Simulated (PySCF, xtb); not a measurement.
CH₈OSi₂, SMILES [SiH3]CO[SiH3].

GFN2-xTB (xtb) at its own geometry gives an orbital gap of 5.35 eV and a dipole moment of 1.21 D.

Coordinates come from a B3LYP-D3(BJ)/def2-SVP optimisation. One conformer was computed; it need not be the lowest.

What does PySCF with CAM-B3LYP/def2-TZVP give? (Estimate from the structure and the level; the computed values follow.)

gap 10.07 eV (levels -9.06 and 1.01 eV), dipole 0.99 D.
